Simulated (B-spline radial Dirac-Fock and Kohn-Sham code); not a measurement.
# Form factor and incoherent scattering function of Db⁹¹⁺

System: the Db⁹¹⁺ ion, configuration [Ne] 3s2 3p2 (predicted ground configuration).

The run's input, task.json:

```json
{"items": [{
  "Z": 105,
  "q": 91,
  "cfg": [[1, 0, 2], [2, 0, 2], [2, 1, 6], [3, 0, 2], [3, 1, 2]],
  "A": 268,
  "rrms": 5.9599,
  "do": ["scatter"],
  "s": [0.0, 0.05, 0.1, 0.15, 0.2, 0.25, 0.3, 0.35, 0.4, 0.45, 0.5, 0.6, 0.7, 0.8, 0.9, 1.0, 1.1, 1.2, 1.4, 1.6, 1.8, 2.0, 2.5, 3.0, 3.5, 4.0, 5.0, 6.0],
  "pz": [0, 0.1, 0.14, 0.19, 0.26, 0.36, 0.5, 0.69, 0.96, 1.3, 1.8, 2.5, 3.5, 4.8, 6.6, 9.1, 13.0, 17.0, 24.0, 33.0, 46.0],
  "hv_scatter": [5000, 8047.8, 17479.3, 20000, 30000, 100000, 200000, 500000]
}]}
```

Command: `python xray_run.py task.json out`

These are calculated numbers from a B-spline atomic structure program; the model is configuration-average Dirac-Fock orbitals. f₀ is the Fourier transform of the spherical electron density, S the Waller-Hartree incoherent function, and s = sin θ/λ.

```
s (Å⁻¹)      f₀      S
      0  14.000  0.000
   0.05  13.999  0.002
    0.1  13.994  0.008
   0.15  13.987  0.018
    0.2  13.976  0.032
   0.25  13.963  0.049
    0.3  13.947  0.071
   0.35  13.928  0.097
    0.4  13.906  0.126
   0.45  13.881  0.159
    0.5  13.854  0.195
    0.6  13.790  0.279
    0.7  13.716  0.376
    0.8  13.632  0.486
    0.9  13.537  0.608
      1  13.433  0.741
    1.1  13.320  0.884
    1.2  13.198  1.036
    1.4  12.931  1.362
    1.6  12.636  1.712
    1.8  12.319  2.076
      2  11.984  2.447
    2.5  11.101  3.366
      3  10.208  4.216
    3.5   9.357  4.968
      4   8.581  5.621
      5   7.300  6.701
      6   6.332  7.593
```

f₀ starts at the number of electrons, 14, and has fallen to half at s ≈ 5.31 Å⁻¹. The sum of ⟨r²⟩ over the electrons is 0.08016 bohr².
